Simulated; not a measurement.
Spin states of Al(Me)2H, started from a rough parent molecule geometry. Each multiplicity (1, 3) was relaxed separately from this start (or a copy with other small noise):

```xyz
10

Al     0.5250    -0.1418    -0.3609
C     -0.4209    -1.7091     0.3951
H     -0.3393    -2.6044    -0.2474
H     -1.4969    -1.5098     0.5287
H     -0.0517    -1.9975     1.4024
C      0.0569     1.7842    -0.1616
H      0.7022     2.4493    -0.7772
H      0.1624     2.1734     0.8461
H     -0.9609     1.9993    -0.4438
H      1.8232    -0.4437    -1.1814
```

Charge 0. Energies are electronic, without zero-point terms. Runs at multiplicity 5 are not shown (unconverged, doubtful or too high), so this orders the listed states alone. The multiplicity alone is fixed; the spatial state is the one that the search reached.

Task: Which multiplicity is lowest with PBE0/def2-TZVP (unrestricted), and by how much?

Result: Singlet < triplet. The singlet lies lowest; the triplet follows 75.0 kcal/mol above it.

```tsv
state	ΔE (kcal/mol)	<S²>	point group	bonding	Hessian
singlet	0.0	0.00	C1	same bonds, trigonal planar	not proven a minimum (small imaginary modes left: 22i cm⁻¹)
triplet	75.0	2.01	C1	same bonds, pyramidal, angles summing to 292°	minimum
```

- singlet: distances Al1–C2 1.955 Å, Al1–C6 1.955 Å, Al1–H10 1.595 Å; angles at Al1 118, 120, 122°.
- triplet: distances Al1–C2 2.228 Å, Al1–C6 1.972 Å, Al1–H10 1.670 Å; angles at Al1 67, 109, 116°.
